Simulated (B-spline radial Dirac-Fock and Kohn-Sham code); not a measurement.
The computed values come from a B-spline atomic structure program: Dirac-Fock energy differences between relaxed states, corrected for Breit and QED terms. Free atoms and ions in their tabulated ground configurations, energies from the vacuum level.

**Question.** Order these levels by binding energy, lowest first.
A. Bk⁵⁺ 5d3/2
B. Cl⁴⁺ 2p3/2
C. Fl 5d5/2
D. Zn⁵⁺ 3s
E. Sm⁵⁺ 4s
F. Ir⁴⁺ 4d3/2

**Answer.** A (206.8 eV), D (246.1 eV), B (276.9 eV), C (319.8 eV), F (376.0 eV), E (443.7 eV).

**Question.** Order these levels by binding energy, lowest first.
A. Cm⁵⁺ 3d5/2
B. Bi³⁺ 3p1/2
C. Hf⁷⁺ 3p1/2
D. Re⁵⁺ 3s
E. Tb⁷⁺ 3p3/2
F. Es 4p1/2

**Answer.** F (1697.8 eV), E (1732.3 eV), C (2488.9 eV), D (3014.7 eV), B (3740.0 eV), A (4085.5 eV).

**Question.** Order these levels by binding energy, lowest first.
A. Hs 4p1/2
B. Au⁴⁺ 3s
C. Ho⁶⁺ 3s
D. Ag⁺ 2p3/2
E. Bi⁵⁺ 3p1/2
F. Pt⁶⁺ 3p1/2

**Answer.** C (2236.3 eV), A (2404.2 eV), F (3132.5 eV), D (3368.8 eV), B (3498.0 eV), E (3767.7 eV).

**Question.** Order these levels by binding energy, lowest first.
A. Rh⁵⁺ 4p3/2
B. Lu⁵⁺ 5p3/2
C. U 5d3/2
D. Tc⁺ 4p1/2
E. Tl²⁺ 5p3/2
F. Kr³⁺ 3d5/2

**Answer.** D (63.15 eV), B (97.07 eV), E (102.4 eV), C (112.1 eV), A (129.3 eV), F (135.2 eV).

**Question.** Order these levels by binding energy, lowest first.
A. Os³⁺ 4d3/2
B. Fr⁴⁺ 4f7/2
C. Bk⁶⁺ 6s
D. Gd 4d5/2
E. Mo²⁺ 3d3/2
F. Ce⁺ 4s

**Answer.** C (140.9 eV), D (158.0 eV), E (259.1 eV), B (300.8 eV), F (313.4 eV), A (338.9 eV).
